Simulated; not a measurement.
Reaction (formal exchange of groups at the Si–C bond): `FC[SiH]([SiH3])S` + `O[SiH2]OCF` → `O[SiH2][SiH]([SiH3])S` + `FCOCF`

Computed with an electronic-structure code on PBE0-D4/def2-TZVP structures; ΔE is electronic, products minus reactants. CBS: MP2 limit from def2 TZ/QZ plus the TZ coupled-cluster correction, frozen cores. Functionals use def2-TZVPP. Each species was taken in one conformer, which may not be the lowest.

`FC[SiH]([SiH3])S`:

Z-matrix (Å, degrees):
```
C
Si 1 1.899
F 1 1.391 2 109.3
H 1 1.095 2 111.6 3 -119.7
H 1 1.095 2 111.1 3 119.5
S 2 2.149 1 103.7 3 -176.4
Si 2 2.339 1 111.2 3 -57.7
H 2 1.489 1 109.0 3 65.2
H 6 1.343 2 94.6 1 171.5
H 7 1.487 2 109.3 1 -49.6
H 7 1.489 2 108.7 1 -168.2
H 7 1.487 2 111.6 1 71.7
```

`O[SiH2]OCF`:

Cartesian coordinates in Å:
```
O 1.858 0.330 -0.505
Si 0.723 0.730 0.609
O -0.806 0.408 0.069
C -1.260 -0.813 -0.366
F -1.322 -1.703 0.681
H 1.932 0.872 -1.291
H 0.690 2.186 0.873
H 1.057 -0.071 1.802
H -0.597 -1.252 -1.119
H -2.274 -0.688 -0.753
```

`O[SiH2][SiH]([SiH3])S`:

Z-matrix (Å, degrees):
```
Si
Si 1 2.337
O 1 1.657 2 104.3
H 1 1.491 2 110.6 3 119.3
H 1 1.492 2 112.3 3 -120.7
S 2 2.148 1 106.0 3 -41.9
Si 2 2.337 1 111.9 3 -158.7
H 2 1.492 1 110.5 3 79.3
H 3 0.958 1 118.0 2 174.0
H 6 1.346 2 94.0 1 36.3
H 7 1.487 2 110.6 1 171.7
H 7 1.486 2 109.8 1 51.2
H 7 1.488 2 109.5 1 -68.4
```

`FCOCF`:

Cartesian coordinates in Å:
```
F 1.402 -0.427 -1.232
C 0.069 -0.642 -0.970
O -0.151 -0.698 0.392
C -0.095 0.521 1.038
F -1.221 1.262 0.763
H -0.491 0.172 -1.441
H -0.207 -1.614 -1.378
H 0.769 1.112 0.720
H -0.075 0.314 2.108
```

```csv
level,ΔE (kcal/mol)
r2SCAN-D4,27.7
B2PLYP,30.2
r2SCAN,27.8
PBE0,25.7
HF/def2-TZVPP,32.0
CCSD/def2-TZVPP,29.6
HF/CBS(def2),32.7
CCSD/CBS(def2),30.6
```

**Question.** What does CCSD(T)/CBS give? (Best estimate.)

**Answer.** The program gave: +29.8 kcal/mol. The listed levels differ from it by -2.1, 0.4, -2.0, -4.1, 2.2, -0.2, 2.9, 0.8 kcal/mol.

Largest T1 diagnostic among the species: 0.013.

From PBE to PBE0 (25 % exact exchange), in def2-TZVPP and without D4, ΔE moves by +1.2 kcal/mol. In def2-TZVPP, CCSD(T) changes the Hartree–Fock value by −3.2 kcal/mol (the triples alone add −0.8 kcal/mol) and MP2 changes it by −1.1 kcal/mol.

CCSD(T)/CBS has its own doubt, a few kJ/mol and more with outer-core shells, so smaller differences from it don't rank the levels.

Wall times of runs on species here (9 to 13 atoms): PBE0-D4/def2-TZVPP single point (4 runs), 1.5 to 6 s each; r2SCAN-D4/def2-TZVPP single point (4 runs), 2 to 8 s each; PBE0-D4/def2-TZVP relaxation (4 runs), 68 s to 2.8 min each; PBE0-D4/def2-TZVP vibrational analysis (2 runs), 60 s to 3.3 min each; CCSD(T)/def2-TZVPP single point (4 runs), 56 s to 16 min each. They ran on 2 to 4 threads of various Arm Neoverse processors (where recorded). Some hosts were shared with other jobs. The program was a development build.
